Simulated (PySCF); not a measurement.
Cl₂FH₃OSi₂, SMILES F[Si](Cl)(Cl)O[SiH3]. Atoms are numbered in the order given.

```xyz
9

F      1.4747    -0.5906     1.3777
Si     0.5040     0.0802     0.2697
Cl     0.9003    -0.8059    -1.5419
Cl     0.9209     2.0802     0.1929
O     -1.0546    -0.1647     0.6975
Si    -2.4499    -0.9136     0.0974
H     -2.2164    -2.3904    -0.0336
H     -2.7984    -0.3301    -1.2411
H     -3.5393    -0.6415     1.0873
```
Charge 0, spin multiplicity 1.

Coordinates come from a PBE-D3(BJ)/def2-SVP optimisation. The structure was generated by enumeration, and PubChem lists no compound with its InChIKey, so it may never have been made. Other conformers were not sampled.

Level of theory: HF/def2-TZVP run with PySCF.

ESP charges are fitted to the potential on shells at 1.4 to 2.0 van der Waals radii. Atomic charges (e):

| atom | Löwdin | Mulliken | ESP fit | meta-Löwdin | IAO |
|---|---|---|---|---|---|
| F1 | -0.04 | -0.38 | -0.18 | -0.54 | -0.57 |
| Si2 | -0.49 | 1.13 | 0.37 | 1.56 | 1.67 |
| Cl3 | 0.24 | -0.27 | -0.08 | -0.31 | -0.33 |
| Cl4 | 0.25 | -0.25 | -0.07 | -0.29 | -0.32 |
| O5 | -0.07 | -0.58 | -0.25 | -0.92 | -0.97 |
| Si6 | 0.28 | 0.47 | 0.43 | 0.92 | 1.06 |
| H7 | -0.05 | -0.04 | -0.06 | -0.14 | -0.18 |
| H8 | -0.06 | -0.04 | -0.08 | -0.14 | -0.18 |
| H9 | -0.05 | -0.04 | -0.07 | -0.13 | -0.17 |

Computed Mayer and Wiberg (Löwdin basis) orders of the bonds:
```csv
bond,Mayer,Wiberg
F1–Si2,1.02,1.62
Si2–Cl3,1.11,1.78
Si2–Cl4,1.15,1.82
Si2–O5,1.16,1.60
O5–Si6,0.94,1.43
Si6–H7,0.97,0.97
Si6–H8,0.97,0.97
Si6–H9,0.97,0.97
```
